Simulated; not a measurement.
Charge is removed step by step from the 7p level of Fl, starting from [Rn] 5f14 6d10 7s2 7p2. Method: scalar-relativistic Kohn-Sham, PBE, spin-unpolarised, spherical densities, finite nucleus; Fermi nuclear charge, rms radius 6.1 fm (estimated from 0.836 A^(1/3) + 0.57 fm); computed with a radial shooting solver on a logarithmic mesh with Libxc functionals.

| removed (e) | E - E(0) (eV) | eigenvalue (eV) | E minus straight line (eV) |
|---|---|---|---|
| 0 | 0.000 | -3.224 | 0.000 |
| 0.1 | 0.349 | -3.767 | -0.262 |
| 0.2 | 0.753 | -4.324 | -0.470 |
| 0.3 | 1.214 | -4.894 | -0.621 |
| 0.4 | 1.732 | -5.477 | -0.715 |
| 0.5 | 2.309 | -6.073 | -0.749 |
| 0.6 | 2.946 | -6.680 | -0.724 |
| 0.7 | 3.644 | -7.297 | -0.637 |
| 0.8 | 4.405 | -7.925 | -0.488 |
| 0.9 | 5.228 | -8.564 | -0.276 |
| 1 | 6.116 | -9.211 | 0.000 |

Removing the whole electron costs 6.116 eV by Delta-SCF, against 3.224 eV from minus the eigenvalue at the starting occupation. Slater's transition state (half an electron removed) gives 6.073 eV. Integrating minus the eigenvalue over the occupation (Janak's theorem) gives 6.121 eV. In this scalar-relativistic scheme the density is built from large components alone, so the theorem holds only approximately. The mean slope of the eigenvalue, de/dn, is 5.99 eV per electron.

Timing: 11 timed runs behind this took 0.19 to 0.21 s of wall time each (median 0.2 s), on one thread (processor not recorded).
